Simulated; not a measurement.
Reactions of `CS[SiH2]BO`.

Gas-phase electronic energies from the program, PBE0-D4/def2-TZVP geometries. CCSD(T)/CBS is the MP2 limit (def2-TZVPP, def2-QZVPP) plus CCSD(T) − MP2 in def2-TZVPP, frozen cores. This one scheme is used for every species. For Ge outer-core shells are correlated without core-valence functions, which leaves a few kJ/mol of doubt a bond. Scalar relativity is left out up to krypton. Each species was taken in one conformer, which may not be the lowest. Close contacts that the SMILES don't draw, and that count in the energies: S···B 2.13 Å in `CB[SiH](O)S`.

| reaction | CCSD(T)/CBS(def2) (kJ/mol) |
| --- | --- |
| `CS[SiH2]BO` → `CB[SiH](O)S` | -15 |
| `CS[SiH2]BO` + SiH₄ → `CS[SiH2][SiH3]` + `BO` | -27 |
| `CS[SiH2]BO` + H₂S → `CS[SiH2]S` + `BO` | -91 |
| `CS[SiH2]BO` + `O[SiH2][SiH3]` → `OBO[SiH2][SiH3]` + `CS[SiH3]` | ? |
| `CS[SiH2]BO` + H₂S → `OB[SiH3]` + `CSS` | 83 |
| `CS[SiH2]BO` + silanol → `CS[SiH2]O[SiH3]` + `BO` | -145 |
| `CS[SiH2]BO` + H₂ → `OB[SiH3]` + CH₃SH | ? |
| `CS[SiH2]BO` + `[CH3][AlH][GeH3]` → `C[SiH2]BO` + `C[S][AlH][GeH3]` | -61 |
| `CS[SiH2]BO` + HCl → `CS[SiH2]BCl` + H₂O | ? |
| `CS[SiH2]BO` + NH₃ → `NBO` + `CS[SiH3]` | -139 |

**Question.** Fill in the missing values. (An estimate is asked.)

**Answer.** The program gave: `CS[SiH2]BO` + `O[SiH2][SiH3]` → `OBO[SiH2][SiH3]` + `CS[SiH3]`: -166.7 kJ/mol; `CS[SiH2]BO` + H₂ → `OB[SiH3]` + CH₃SH: +36.1 kJ/mol; `CS[SiH2]BO` + HCl → `CS[SiH2]BCl` + H₂O: +36.5 kJ/mol.

Largest T1 diagnostic: 0.014, for `OB[SiH3]`.

Wall-clock times of runs on species here (2 to 13 atoms): PBE0-D4/def2-TZVPP single point (24 runs), 0.05 to 5.5 s each; PBE0-D4/def2-TZVP vibrational analysis (18 runs), 0.15 s to 2.9 min each. They ran on 2 to 4 threads of various AMD EPYC, Arm Neoverse and Intel Xeon processors (where recorded). Some hosts were shared, so the times are rough. The program was a development build.
